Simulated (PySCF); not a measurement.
A PySCF script (with the pyscf-properties extension) for the NMR shieldings of `[CH](/[GeH]1[CH2]C(=N)[CH2]1)=C\Cl`, C5H8ClGeN, on a GFN2-xTB geometry:

```python
import basis_set_exchange as bse
import numpy as np
from pyscf import gto, dft
from pyscf.prop import nmr

atoms = """
N    -3.169433    0.335054   -0.812922
C    -1.976393    0.144021   -0.487555
C    -0.918806   -0.761689   -1.094793
Ge    0.475046    0.393729   -0.246394
C     1.824373   -0.444012    0.899607
C     3.104545   -0.122017    0.852545
Cl    4.297519   -0.842708    1.860592
C    -1.265093    0.924008    0.586088
H    -3.507206   -0.235540   -1.586048
H    -1.003538   -0.873194   -2.174350
H    -0.967977   -1.755832   -0.648454
H     1.126463    1.414528   -1.154438
H     1.483444   -1.195267    1.597817
H     3.507017    0.619890    0.179982
H    -1.418879    0.452811    1.557396
H    -1.598679    1.955160    0.659515
"""
names = dict.fromkeys(["N", "C", "Ge", "Cl", "H"], "pcSseg-1")
basis = {el: gto.basis.parse(bse.get_basis(n, elements=[el], fmt="nwchem")) for el, n in names.items()}
mol = gto.M(atom=atoms, basis=basis, charge=0, verbose=0)
mf = dft.RKS(mol, xc="PBE0")
mf.grids.level = 2
mf.grids.alignment = dft.numint.BLKSIZE   # the property module wants whole blocks of grid points
mf.conv_tol = 1e-9
mf.kernel()

calc = nmr.RKS(mf)   # GIAO
C = mf.mo_coeff
Co = C[:, mf.mo_occ > 0]
resp = mf.gen_response(singlet=True, hermi=2)
def vind(x):   # induced exchange potential for any number of trial vectors
    d = np.einsum("pi,xij,qj->xpq", C, 2 * x.reshape(-1, C.shape[1], Co.shape[1]), Co, optimize=True)
    return np.einsum("xpq,pi,qj->xij", resp(d - d.transpose(0, 2, 1)), C, Co, optimize=True).ravel()
mo1, _ = nmr.rhf.solve_mo1(calc, with_cphf=vind)
sigma = calc.kernel(mo1)
for i, s in enumerate(sigma):   # ppm
    w = np.linalg.eigvalsh((s + s.T) / 2)
    print("%2d %-2s iso %8.1f  s11 %8.1f  s22 %8.1f  s33 %8.1f" % (i, mol.atom_pure_symbol(i), w.mean(), *w))
```

Question: Give the expected output.

Answer: 
```
 0 N  iso    -75.3  s11   -366.8  s22    -55.4  s33    196.2
 1 C  iso      7.6  s11   -100.9  s22      7.3  s33    116.4
 2 C  iso    147.5  s11    106.5  s22    150.9  s33    185.1
 3 Ge iso   1467.3  s11   1347.2  s22   1374.2  s33   1680.5
 4 C  iso     50.3  s11    -50.3  s22     51.5  s33    149.8
 5 C  iso     41.9  s11    -69.9  s22     74.7  s33    121.0
 6 Cl iso    670.9  s11    419.4  s22    644.0  s33    949.4
 7 C  iso    147.4  s11    110.7  s22    150.0  s33    181.6
 8 H  iso     21.4  s11     13.3  s22     24.8  s33     26.2
 9 H  iso     29.4  s11     25.0  s22     27.8  s33     35.4
10 H  iso     28.8  s11     25.1  s22     27.7  s33     33.5
11 H  iso     26.9  s11     20.2  s22     22.9  s33     37.6
12 H  iso     25.3  s11     22.8  s22     23.2  s33     29.8
13 H  iso     25.2  s11     20.0  s22     25.7  s33     29.9
14 H  iso     28.7  s11     25.1  s22     27.3  s33     33.6
15 H  iso     28.9  s11     24.5  s22     26.9  s33     35.4
```

These numbers come from an equivalent density-fitted implementation of the same equations, which agrees with the script to about 0.01 ppm for H and up to a few tenths of a ppm for heavy atoms, so last digits may differ.

Relativistic effects, spin–orbit coupling among them, are left out; they matter for Ge and for the light atoms bonded to it.

Size and cost of the density-fitted run: 207 basis functions, 49 s wall time on 1 thread of an Arm Neoverse V2, shared host; peak memory 0.94 GiB.
